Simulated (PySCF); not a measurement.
4-cyanobenzaldehyde, C8H5NO.
SMILES with atom numbers: `[N:1]#[C:2][c:3]1[cH:4][cH:5][c:6]([CH:7]=[O:8])[cH:9][cH:10]1` (hydrogens: H11 on C4; H12 on C5; H13 on C7; H14 on C9; H15 on C10)

Method: PBE0-D3(BJ)/def2-SVP geometry optimisation, gas phase in PySCF 2.14.0; density fitting, grid level 2; the optimiser is geomeTRIC in internal coordinates, started from a GFN2-xTB structure.

Step 0: E = -11891.3768 eV
```
atom  x, y, z in Å  |  force x, y, z in eV/Å
N1      4.0920    0.0234    0.6447    1.751   0.010   0.277
C2      2.9602    0.0177    0.4662   -1.003  -0.015  -0.158
C3      1.5623    0.0101    0.2454   -0.263  -0.079  -0.037
C4      0.8804    1.2178    0.0755   -0.071  -0.056  -0.007
C5     -0.4809    1.2032   -0.1390   -0.069  -0.147  -0.005
C6     -1.1753   -0.0077   -0.1867    0.207   0.160   0.023
C7     -2.6289   -0.0032   -0.4171   -0.146  -0.003  -0.024
O8     -3.3001    0.9823   -0.5761    0.004   0.161  -0.007
C9     -0.4873   -1.2096   -0.0165   -0.193   0.262  -0.042
C10     0.8752   -1.2055    0.1989    0.073   0.063   0.007
H11     1.4255    2.1491    0.1141    0.218   0.367   0.015
H12    -1.0357    2.1197   -0.2742   -0.258   0.384  -0.060
H13    -3.0804   -1.0150   -0.4346   -0.222  -0.333  -0.018
H14    -1.0284   -2.1441   -0.0544   -0.240  -0.423  -0.016
H15     1.4170   -2.1303    0.3319    0.213  -0.351   0.052
```

Question: Estimate the geometry and energy of step 1. (The exact step hangs on the optimiser's Hessian estimate; all steps are aligned on step 0, rigid shifts and turns removed.)

Answer: E = -11891.4196 eV, largest force 0.086 eV/Å
```
atom  x, y, z in Å  |  force x, y, z in eV/Å
N1      4.1295    0.0231    0.6505    0.024   0.000   0.004
C2      2.9846    0.0171    0.4700   -0.005   0.000  -0.001
C3      1.5700    0.0091    0.2466    0.007   0.000   0.001
C4      0.8817    1.2225    0.0755    0.045   0.073   0.003
C5     -0.4864    1.2110   -0.1405   -0.031   0.062  -0.008
C6     -1.1787   -0.0042   -0.1876   -0.041  -0.036  -0.005
C7     -2.6439   -0.0090   -0.4194   -0.011   0.016  -0.002
O8     -3.3035    0.9857   -0.5756   -0.009  -0.011  -0.001
C9     -0.4928   -1.2091   -0.0171   -0.013  -0.066   0.001
C10     0.8791   -1.2099    0.1999    0.022  -0.061   0.007
H11     1.4341    2.1641    0.1146   -0.017  -0.030  -0.001
H12    -1.0507    2.1372   -0.2775    0.015  -0.032   0.004
H13    -3.1113   -1.0274   -0.4404    0.014   0.022   0.001
H14    -1.0410   -2.1560   -0.0552    0.014   0.037   0.000
H15     1.4249   -2.1461    0.3342   -0.014   0.025  -0.003
```

The energy changes by -0.0428 eV. The first-order estimate −F·Δx gives -0.0876 eV and the mean of the old and new forces, exact on a quadratic surface, -0.0433 eV. The step makes an angle of 59° with the force vector and moves no atom by more than 0.038 Å.

What follows is the cost of the whole optimisation. The run took 43 s wall on an AMD EPYC 9R14 with one thread, shared host with 96 logical CPUs at a one-minute load of 17, and the process peaked at 0.77 GiB of memory.
